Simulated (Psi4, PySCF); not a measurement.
CHF₂NOSi (SMILES O=C=N[SiH](F)F), singlet, at a GFN2-xTB geometry, atoms displaced at random by about 0.03 Å a coordinate. Base run: R2SCAN/6-31G, gradient (PySCF).

The PySCF input:
```python
from pyscf import gto, scf, dft

mol = gto.Mole()
mol.atom = '''
    Si   -0.912665    0.065880    0.286103
    F    -1.506876   -1.331087   -0.278266
    F    -1.595931    1.145878   -0.652419
    N     0.737453   -0.041499    0.010775
    C     1.956378    0.000918    0.133247
    O     3.075432    0.055073    0.204400
    H    -1.286795    0.248375    1.684377
'''
mol.basis = '6-31g'
mol.charge = 0
mol.spin = 0
mol.verbose = 4
mol.build()

mf = dft.RKS(mol)
mf.xc = 'r2scan'
mf.kernel()
g = mf.nuc_grad_method()
grad = g.kernel()
```

Programs used: Psi4, PySCF; a row that names a program was run with it.

The coordinate followed is x of atom 5.

The base run was repeated with changes; each row names its change, and settings that it needs were set with it.

```json
[
 {"change": "base", "dE/dx (Eh/bohr)": "0.176898", "net force (Eh/bohr)": "0.000683"},
 {"change": "code = psi4", "dE/dx (Eh/bohr)": "0.176141", "net force (Eh/bohr)": "0.001496"},
 {"change": "finite difference step (bohr) = 1e-5; conv_tol = 1e-11", "dE/dx (Eh/bohr)": "0.176647", "net force (Eh/bohr)": "-"},
 {"change": "finite difference step (bohr) = 0.2; conv_tol = 1e-11", "dE/dx (Eh/bohr)": "0.189692", "net force (Eh/bohr)": "-"},
 {"change": "grids.level = 0; grid_response = on", "dE/dx (Eh/bohr)": "0.173832", "net force (Eh/bohr)": "0.000000"},
 {"change": "grids.level = 1; grid_response = on", "dE/dx (Eh/bohr)": "0.177029", "net force (Eh/bohr)": "0.000000"},
 {"change": "grids.level = 1; grid_response = off", "dE/dx (Eh/bohr)": "0.176499", "net force (Eh/bohr)": "0.004752"},
 {"change": "density fitting = on; auxbasis_response = off", "dE/dx (Eh/bohr)": "0.176835", "net force (Eh/bohr)": "0.000498"},
 {"change": "grids.level = 5; grid_response = off", "dE/dx (Eh/bohr)": "0.176637", "net force (Eh/bohr)": "0.000148"},
 {"change": "conv_tol = 1e-6", "dE/dx (Eh/bohr)": "0.176784", "net force (Eh/bohr)": "0.000683"},
 {"change": "finite difference step (bohr) = 1e-3; conv_tol = 1e-11", "dE/dx (Eh/bohr)": "0.176648", "net force (Eh/bohr)": "-"},
 {"change": "conv_tol = 1e-11", "dE/dx (Eh/bohr)": "0.176898", "net force (Eh/bohr)": "0.000683"}
]
```

The net force is zero for an exact gradient.
